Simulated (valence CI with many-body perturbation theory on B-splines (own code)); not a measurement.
Fr LXXX in brief

Method: valence CI with perturbative core correlation (CI+MBPT): six valence electrons over a frozen Dirac-Fock core [He], a basis of 9 s, 9 p, 8 d, 6 f, 3 g, 1 h functions for each j, with the one-electron correlation potential Σ1 (screened to all orders), the two-electron term Σ2, the three-electron term Σ3, Breit, model QED; selected single and double excitations, second order for the rest, scaled by the run's own slope (own B-spline code, finite nucleus).

The last digits are not significant, and no measured levels were compared; by estimate large intervals hold to a few tenths of a per cent, small ones and those within an open d or f shell to about a per cent. Among the levels kept, up to 1900 cm⁻¹ of a level comes from second order outside the variational space, and about a tenth of that is noise between levels of different J, which matters for small intervals.

Levels are named by their leading jj configuration (3d3/2^4 stands for four electrons in 3d with j = 3/2), which in mixed levels can hold well under half, so a name can repeat and another be missing.

Rates and lifetimes use the calculated energies. Strong lines usually hold to 10 to 20 %, long lifetimes can be off by a factor of two.

What is the ground level?

(2s^2 2p1/2^2 2p3/2^2) J=2, composition 67 % 2s²2p⁴ ³P + 33 % 2s²2p⁴ ¹D, g = 1.288.

Name the longest-lived excited levels whose lifetime is computed, and their main decay.

(2s^2 2p1/2^2 2p3/2^2) J=0 at 5.7 Ry lives 6.85 ms, mostly by E2 to (2s^2 2p1/2^2 2p3/2^2) J=2; (2s^2 2p1/2 2p3/2^3) J=2 at 222.0 Ry lives 8.19 ps, mostly by M1 to (2s^2 2p1/2^2 2p3/2^2) J=2; (2s^2 2p1/2 2p3/2^3) J=1 at 220.7 Ry lives 3.63 ps, mostly by M1 to (2s^2 2p1/2^2 2p3/2^2) J=2.

What is the ionisation energy?

23172 eV; NIST lists 23170 ± 140 eV (theoretical).

Among levels below 1159.0 Ry, which E1 lines absorb most strongly from the ground level?

to (2s^2 2p1/2^2 2p3/2 3d5/2) J=3 at 0.09288 nm, f = 0.824; to (2s^2 2p1/2^2 2p3/2 3d5/2) J=2 at 0.09301 nm, f = 0.262; to (2s 2p1/2^2 2p3/2^2 3p1/2) J=3 at 0.07972 nm, f = 0.135.

Where does the other parity begin?

At (2s 2p1/2^2 2p3/2^3) J=2, 259.6 Ry.

How well does LS coupling describe the low levels?

Among the lowest 20 levels the leading LS term, summed over configurations, holds 60 % on average. For single configurations the figures are 60 % in LS and 100 % in jj coupling. Terms mix most in the J = 2 level at 889.4 Ry, where the leading one holds 26 %.

What are the static dipole polarisabilities of the lowest levels?

(2s^2 2p1/2^2 2p3/2^2) J=2 2.41e-05 (tensor 2.4e-07); (2s^2 2p1/2^2 2p3/2^2) J=0 2.38e-05 bohr³, of which the core gives 9.77e-08.

The calculation behind this needed 4.7 min of wall time on one thread of Intel Xeon at 2.3 GHz. The host was shared with other jobs, which can slow a run.
